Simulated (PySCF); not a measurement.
Isomers of C8H7P. Computed with PySCF 2.14.0, density-fitted response routines, TDDFT CAM-B3LYP/def2-SVPD, vertical, gas phase, core orbitals frozen in the response. Geometries: GFN2-xTB; one conformer of each isolated species. Triplets are in the Tamm–Dancoff approximation.

A. `C#CCP(C#C)C#CC`
B. `C1=CC=C(P2C=C2)C=C1`
C. `c1ccc2[pH]ccc2c1`
D. `P#CCc1ccccc1`

Lowest singlet levels (six at most, fewer where fewer were computed) with oscillator strengths:

1. 243 nm (f 0.002); 239 nm (f 0.011); 238 nm (f 0.004); 226 nm (f 0.076); 215 nm (f 0.095); 198 nm (f 0.005); T1 3.99 eV
2. 261 nm (f 0.094); 248 nm (f 0.040); 223 nm (f 0.194); 210 nm (f 0.023); 197 nm (f 0.011); 194 nm (f 0.461); T1 3.27 eV
3. 236 nm (f 0.040); 214 nm (f 0.008); 207 nm (f 0.013); 201 nm (f 0.030); 194 nm (f 0.016); 192 nm (f 0.015); T1 4.59 eV
4. 293 nm (f 0.000); 272 nm (f 0.005); 271 nm (f 0.001); 228 nm (f 0.000); 210 nm (f 0.130); 196 nm (f 0.051); T1 3.26 eV

**Question.** Which spectrum belongs to which structure?

**Answer.** 1 = B, 2 = C, 3 = A, 4 = D.
- A: S1 at 5.25 eV, HOMO→LUMO (80%); Löwdin shares by element: HOMO carbon 38% or more, phosphorus 32% (atoms not listed hold the other 30%); LUMO carbon 38% or more, phosphorus 23% (atoms not listed hold the other 39%); HOMO -8.09 and LUMO 0.57 eV.
- B: S1 at 5.11 eV, HOMO→LUMO+1 (50%), HOMO→LUMO (19%), HOMO-1→LUMO (15%); Löwdin shares by element: HOMO carbon 39% or more, phosphorus 34% (atoms not listed hold the other 27%); LUMO carbon 41% or more, phosphorus 11% (atoms not listed hold the other 48%); HOMO -8.09 and LUMO 0.32 eV.
- C: S1 at 4.75 eV, HOMO→LUMO (76%), HOMO→LUMO+1 (12%); Löwdin shares by element: HOMO carbon 57% or more (atoms not listed hold the other 43%); LUMO carbon 54% or more (atoms not listed hold the other 46%); HOMO -7.74 and LUMO -0.12 eV.
- D: S1 at 4.22 eV, HOMO→LUMO+1 (27%), HOMO-3→LUMO+1 (23%), HOMO-1→LUMO (20%); Löwdin shares by element: HOMO carbon 50% or more, phosphorus 18% (atoms not listed hold the other 32%); LUMO phosphorus 41%, carbon 38% or more (atoms not listed hold the other 21%); HOMO -8.28 and LUMO 0.01 eV; point group Cs, 2 of its 6 listed states under f = 0.0005.
A and B have S1 within 0.15 eV of each other; their strongest listed levels stand at 5.25 eV (f 0.040) and 5.75 eV (f 0.095).

Timing: 4 timed runs behind this (TDDFT CAM-B3LYP/def2-SVPD; inputs of 16 atoms) needed 57 to 99 s of wall time each, on one thread of Arm Neoverse V1 or Arm Neoverse V2 (where recorded). Some hosts were shared, so the times are rough.
